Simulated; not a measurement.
Input: A basis named .json is the Basis Set Exchange file of that set.

Input:
```yaml
crystal:
  periodic: [false, false, false]
  atoms:
    - {symbol: Mg, position_ang: [0.00000000, 0.00000000, 0.00000000]}
basis:
  gaussian:
    orbitals: def2-QZVPPD.json
total_charge: 1
magnetization: {spin_polarized: true, initial_magnetization: 1}
correlation: {method: ccsd_t, electrons: outside_noble_gas}
scf: {lower_state_search: full}
```

### Question
Which total energy does the run end on?

### Answer
-199.37174 Eh (CCSD(T)/def2-QZVPPD). The basis has 63 functions.
